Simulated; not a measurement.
Results of a calculation; reference values are marked as such.
Species: Ar2+. Configuration: [He] 2s2 2p5 3s2 3p4 4s1 (not the ground configuration). Code: a radial shooting solver on a logarithmic mesh with Libxc functionals. Model: non-relativistic Kohn-Sham, Tao-Mo meta-GGA, spin-polarised, spherical densities, point nucleus; open shells are filled with parallel spins first; meta-GGA in the generalised Kohn-Sham scheme.

X-ray form factor f0, the Fourier transform of the density (f0(0) = 16):

| sin(theta)/lambda (1/angstrom) | f0 (electrons) |
|---|---|
| 0.05 | 15.563 |
| 0.1 | 14.485 |
| 0.15 | 13.192 |
| 0.2 | 11.945 |
| 0.25 | 10.806 |
| 0.3 | 9.783 |
| 0.4 | 8.133 |
| 0.5 | 7.022 |
| 0.6 | 6.287 |
| 0.8 | 5.215 |
| 1 | 4.232 |
| 1.25 | 3.159 |
| 1.5 | 2.389 |
| 2 | 1.605 |

The calculation behind this took 0.18 s of wall time on one thread (processor not recorded).
